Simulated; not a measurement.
Reactions of `C[CH](C)[AlH][Cl]`.

Program: an electronic-structure code. Geometries: PBE0-D4/def2-TZVP. ΔE: electronic, gas phase. CCSD(T)/CBS adds triple-zeta CCSD(T) − MP2 to the extrapolated MP2 energy (def2 sets, frozen cores). This one scheme is used for every species. Elements past krypton have def2 core potentials. For Ge, In outer-core shells are correlated without core-valence functions, which leaves a few kJ/mol of doubt a bond. Scalar relativity is left out up to krypton. Each species was taken in one conformer, which may not be the lowest.

(1) Order these by ΔE at CCSD(T)/CBS, lowest first. (Best estimate.)
A. `C[CH](C)[AlH][Cl]` + `BO` → `C[CH](C)[AlH][OH]` + `BCl`
B. `C[CH](C)[AlH][Cl]` → `[AlH2][Cl]` + `C=CC`
C. `C[CH](C)[AlH][Cl]` → `[CH3][AlH][CH2]CCl`
D. `C[CH](C)[AlH][Cl]` + `[CH3][In]([SH])[SH]` → `C[CH](C)[AlH][SH]` + `[CH3][In]([SH])[Cl]`
E. `C[CH](C)[AlH][Cl]` + CH₃OH → `C[O][AlH][Cl]` + `CCC`
F. `C[CH](C)[AlH][Cl]` + `[SiH3]N[SiH3]` → `[SiH3][N]([SiH3])[AlH][Cl]` + `CCC`
G. `C[CH](C)[AlH][Cl]` + `CC#N` → `[CH3][AlH][Cl]` + `CC(C)C#N`
H. `C[CH](C)[AlH][Cl]` + `CC(C)[O][Ge][OH]` → `CC(C)[O][Ge][O]C(C)C` + `[AlH2][Cl]`

Largest T1 diagnostic: 0.014, for `CC(C)[O][Ge][OH]`.

## Answers

(1) E (-1.66 eV), F (-1.34 eV), G (-0.31 eV), D (+0.17 eV), H (+0.44 eV), A (+0.81 eV), B (+1.23 eV), C (+1.79 eV).

Wall times of runs on species here: PBE0-D4/def2-TZVP vibrational analysis (17 runs), 2.9 s to 4.6 min each. They ran on 2 to 4 threads of various AMD EPYC, Arm Neoverse and Intel Xeon processors (where recorded), plus one NVIDIA H100 GPU for one of the runs. Some shared hosts and GPUs; development build.
